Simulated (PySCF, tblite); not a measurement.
Species: C₆H₁₁NSSi₂.
Structure used (GFN2-xTB), in Å, numbered top down from 1:
```xyz
21
C6H11NSSi2 angstrom
S      5.319    0.772   -0.306
Si     3.638   -0.190    0.642
Si     1.705    0.477   -0.418
N      0.448   -0.262    0.506
C     -0.916   -0.178    0.297
C     -1.797   -0.818    1.169
C     -3.162   -0.738    0.974
C     -3.676   -0.020   -0.093
C     -2.807    0.615   -0.964
C     -1.441    0.540   -0.774
H      5.020    0.443   -1.553
H      3.837    0.238    2.023
H      3.939   -1.625    0.603
H      1.634    0.005   -1.815
H      1.508    1.935   -0.462
H      0.677   -0.816    1.318
H     -1.400   -1.379    2.004
H     -3.828   -1.239    1.661
H     -4.743    0.043   -0.244
H     -3.195    1.179   -1.800
H     -0.769    1.035   -1.458
```

Level of theory: PBE0/pcSseg-1 in PySCF (dipole) on a GFN2-xTB geometry, gas phase.

Take the most abundant isotopes and a rigid rotor. The values belong to one conformer with, in the numbering `[SH:1][SiH2:2][SiH2:3][NH:4][c:5]1[cH:6][cH:7][cH:8][cH:9][cH:10]1`, H–S1–Si2–Si3 -51°, S1–Si2–Si3–N4 -176°, Si2–Si3–N4–C5 180°, Si3–N4–C5–C6 -178°.

Q: What are A, B and C (cm⁻¹)?

A: Ia = 144.17, Ib = 1795.37, Ic = 1925.90 u·Å²; 505379 MHz·u·Å²/I gives 3505, 281.5 and 262.4 MHz, that is A = 0.11693, B = 0.00939, C = 0.00875 cm⁻¹.

Q: What kind of rotor is it?

A: A near-prolate asymmetric top; Ray's κ = -0.988.

Q: Is it planar, by Δ = Ic − Ia − Ib?

A: Not planar: Δ = Ic − Ia − Ib = -13.64 u·Å². For a rigid frame Δ = −2 Σ m c², so Σ m c² = 6.82 u·Å² lies off the ab plane: 6.39 from hydrogen and 0.43 from heavier atoms. The atom farthest from that plane is 1.26 Å away.

Q: Give the other two planar moments, Paa and Pbb, and the rms extents of the mass along the axes.

A: Paa = Σ m a² = (Ib + Ic − Ia)/2 = 1788.55 and Pbb = Σ m b² = (Ia + Ic − Ib)/2 = 137.35 u·Å². With the mass M = 185.02 u, the rms extents √(P/M) along a, b and c are 3.11, 0.86, 0.19 Å.

Q: List the rotational levels J(Ka,Kc) to J = 2 (K).

A: Above 0(0,0), as E/k:
J = 1: 1(0,1) 0.026, 1(1,1) 0.181, 1(1,0) 0.182
J = 2: 2(0,2) 0.078, 2(1,2) 0.232, 2(1,1) 0.235, 2(2,1) 0.699, 2(2,0) 0.699

Q: Which types of transition are allowed, and where do some lines up to J = 3 fall?

A: The dipole components are |μa| = 1.01 D, |μb| = 0.72 D, |μc| = 0.71 D. The squared components, which scale the intensities, stand as 1.00 : 0.51 : 0.49 (a : b : c). Some lines, for components of 0.1 D or more:

```
type  branch         J(Ka,Kc)    MHz  lower level (cm⁻¹)
   a       R  2(1,1) ← 1(1,0)   1107               0.126
   a       R  3(1,2) ← 2(1,1)   1660               0.163
   c       Q  3(1,3) ← 3(0,3)   3177               0.109
   c       Q  1(1,1) ← 1(0,1)   3224               0.018
   b       Q  3(1,2) ← 3(0,3)   3291               0.109
   b       R  2(1,2) ← 1(0,1)   4293               0.018
   c       R  2(1,1) ← 1(0,1)   4350               0.018
   c       Q  2(2,1) ← 2(1,1)   9672               0.163
   b       R  2(2,1) ← 1(1,0)  10779               0.126
   b       R  2(2,0) ← 1(1,1)  10798               0.126
   b       R  3(2,2) ← 2(1,1)  11304               0.163
   c       R  3(2,2) ← 2(1,2)  11361               0.161
   c       Q  3(3,1) ← 3(2,1)  16167               0.540
   b       Q  3(3,0) ← 3(2,1)  16167               0.540
   b       Q  3(3,1) ← 3(2,2)  16168               0.540
   c       R  3(3,1) ← 2(2,1)  17799               0.486
   b       R  3(3,0) ← 2(2,1)  17799               0.486
```

Its GFN2-xTB frequencies are all real (lowest 21 cm⁻¹). Constants of a rigid frame at the computed geometry: no zero-point averaging, no centrifugal distortion. Quadrupole hyperfine structure (14N) is left out.

Wall time with 21 atoms in the input: PBE0/pcSseg-1 NMR shielding in PySCF, 2.2 min, on one thread of Arm Neoverse N1. The hosts were shared with other jobs, which can slow a run.
